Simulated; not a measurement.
**Molecular dynamics, step by step**

CBrS₂ (SMILES [Br-].S=C=S) (charge -1), singlet, PBE0-D4/def2-SVPD. Settings (timestep in fs, temperature in K, friction in 1/fs; T counts 12 degrees of freedom, while the starting velocities carry no drift of the centre of mass, so T starts below the set value):

```yaml
hamiltonian: {xc: pbe0, dispersion: d4}
md: {n_steps: 40, timestep: 0.5, temperature: 1500, ensemble: nvt_langevin, seed: 419, friction: 0.05, initial_velocities: maxwell_boltzmann}
```

Start (the SMILES describes the start alone):

```csv
atom,x (Å),y (Å),z (Å)
Br1,0.4159,-0.2067,-3.3405
S2,-0.9314,0.1236,2.4595
C3,-0.1025,0.0711,1.1208
S4,0.6178,0.0121,-0.2397
```

```csv
step,time (fs),potential energy less the start (meV),kinetic energy (meV),T (K)
0,0.00,0.0,581.7,1125
2,1.00,15.9,552.7,1069
4,2.00,62.8,498.2,964
6,3.00,127.1,471.3,912
8,4.00,171.1,543.0,1050
10,5.00,184.1,742.2,1435
12,6.00,170.9,629.3,1217
14,7.00,150.7,443.7,858
16,8.00,118.3,510.1,987
18,9.00,99.2,587.2,1136
20,10.00,124.1,654.9,1267
22,11.00,183.2,533.7,1032
24,12.00,251.8,547.6,1059
26,13.00,316.8,460.3,890
28,14.00,361.1,374.7,725
30,15.00,395.2,422.8,818
32,16.00,421.1,607.0,1174
34,17.00,432.9,659.5,1275
36,18.00,413.0,911.7,1763
38,19.00,344.5,900.3,1741
40,20.00,280.2,756.0,1462
```

Step 20, positions (Å) and forces (eV/Å):

```tsv
atom	x	y	z	Fx	Fy	Fz
Br1	0.422	-0.248	-3.312	0.014	-0.037	-0.038
S2	-0.939	0.101	2.474	0.012	0.482	-0.473
C3	-0.139	0.211	1.101	1.019	-1.210	-0.696
S4	0.683	-0.009	-0.234	-1.044	0.765	1.207
```

Step 22, positions (Å) and forces (eV/Å):

```tsv
atom	x	y	z	Fx	Fy	Fz
Br1	0.425	-0.251	-3.309	0.020	-0.041	-0.054
S2	-0.940	0.097	2.473	-0.312	0.444	-0.002
C3	-0.153	0.211	1.110	1.901	-1.295	-1.930
S4	0.694	-0.010	-0.239	-1.610	0.891	1.986
```

Step 26, positions (Å) and forces (eV/Å):

| atom | x | y | z | Fx | Fy | Fz |
| --- | --- | --- | --- | --- | --- | --- |
| Br1 | 0.431 | -0.253 | -3.308 | 0.031 | -0.043 | -0.075 |
| S2 | -0.942 | 0.086 | 2.471 | -0.797 | 0.359 | 0.686 |
| C3 | -0.183 | 0.202 | 1.115 | 3.125 | -1.289 | -3.451 |
| S4 | 0.716 | -0.009 | -0.244 | -2.360 | 0.973 | 2.840 |

Last step (40):

```xyz
4
angstrom
Br 0.4498 -0.2439 -3.3001
S -0.9648 0.0053 2.4456
C -0.2184 0.1189 1.0869
S 0.7524 0.0104 -0.2167
```

Hardware: 4 CPU threads of an Arm Neoverse V1, shared host. Wall time about 67 s.
